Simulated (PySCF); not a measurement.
The multiplicity was assumed; other spin states weren't computed.

Delta-SCF ions had no search for a lower state. Excitations are Tamm–Dancoff values on a coarser integration grid. The basis has no diffuse functions, so Rydberg states are missing or too high.

# Ge2O4 started as a ring (charge 0, multiplicity 1)

Method: PBE-D3(BJ)/def2-SVP // B3LYP-D3(BJ)/def2-SVP (PySCF 2.14.0).

* **HOMO**: -7.46 eV
* **dipole moment**: 0.00 D
* **LUMO**: -4.19 eV
* **HOMO–LUMO gap**: 3.27 eV
* **S1 excitation (TDA)**: 3.39 eV
* **S1 oscillator strength**: 0.000
* **T1 excitation (TDA)**: 3.07 eV
* **S1–T1 gap (TDA)**: 0.32 eV
* **vertical ionisation energy (Delta-SCF)**: 10.56 eV
* **total energy**: -4453.2469 Ha
* **cost**: about 2.8 core-minutes (a rough figure)

```xyz
6

Ge     1.1969     0.0004     0.5411
Ge    -1.1969    -0.0004    -0.5411
O     -0.0021     1.2450     0.0040
O      0.0022    -1.2450    -0.0040
O      2.6789     0.0005     1.2111
O     -2.6788    -0.0005    -1.2111
```
Charge 0, spin multiplicity 1.
